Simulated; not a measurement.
BrCs (SMILES [Br][Cs]), singlet, geometry from GFN2-xTB (such geometries of metal compounds can be far from the true shape) (core potentials on Cs).

The input:
Input:
```yaml
crystal:
  periodic: [false, false, false]
  atoms:
    - {symbol: Cs, position_ang: [-0.00000000, -0.00000000, -1.19327963]}
    - {symbol: Br, position_ang: [0.00000000, 0.00000000, 1.87515370]}
basis:
  gaussian:
    orbitals: def2-QZVPP.json
hamiltonian:
  xc: blyp
```
The basis file holds def2-QZVPP in the JSON format of the Basis Set Exchange.

Task: What does this run give for the total energy, number of basis functions?

Result: 
```yaml
total_energy: -2594.4466 Eh
number_of_basis_functions: 151
```
